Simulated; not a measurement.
All-electron atom: the silver ion Ag+ in [Ar] 3d10 4s2 4p5 4d10 5p1 (not the ground configuration). Calculated with a radial shooting solver on a logarithmic mesh with Libxc functionals: Dirac Kohn-Sham, PBE, spin-unpolarised, spherical densities, finite nucleus; open shells fill j = l - 1/2 first; Fermi nuclear charge, rms radius 4.5454 fm.

Radial electron density D(r) = 4 pi r^2 rho(r):

r (bohr),D(r) (e/bohr)
0.001234,1.822
0.001437,2.378
0.00166,3.052
0.001932,3.958
0.002231,5.044
0.002577,6.399
0.003,8.182
0.003464,10.27
0.004033,12.95
0.004658,16.00
0.005422,19.81
0.006262,24.00
0.007232,28.72
0.008419,34.20
0.009723,39.69
0.01132,45.54
0.01307,50.76
0.0151,55.28
0.01758,58.80
0.0203,60.56
0.02363,60.57
0.02729,58.97
0.03152,56.34
0.03669,53.51
0.04237,52.06
0.04933,53.05
0.05697,56.93
0.06632,63.50
0.0766,70.27
0.08846,75.03
0.103,75.44
0.1189,70.71
0.1385,62.20
0.1599,54.55
0.1847,50.99
0.215,53.04
0.2483,57.99
0.289,60.91
0.3338,57.26
0.3886,46.29
0.4488,33.11
0.5183,22.40
0.6034,17.02
0.6968,16.80
0.8112,18.23
0.9369,18.22
1.082,15.98
1.26,12.12
1.455,8.345
1.693,5.148
1.956,3.081
2.259,1.802
2.629,1.035
3.037,0.6360
3.535,0.3927
4.083,0.2441
4.753,0.1355
5.489,0.06772
6.339,0.02829
7.38,0.008832
8.523,0.002234
9.922,0.0003776

D(r) has 4 maxima, at r = 0.0220, 0.0966, 0.289, 0.872 bohr, and minima at 0.0434, 0.189, 0.648 bohr, inside which lie 2.04, 11.22, 29.02 electrons.

Timing: the run behind this took 0.17 s on one thread (processor not recorded).
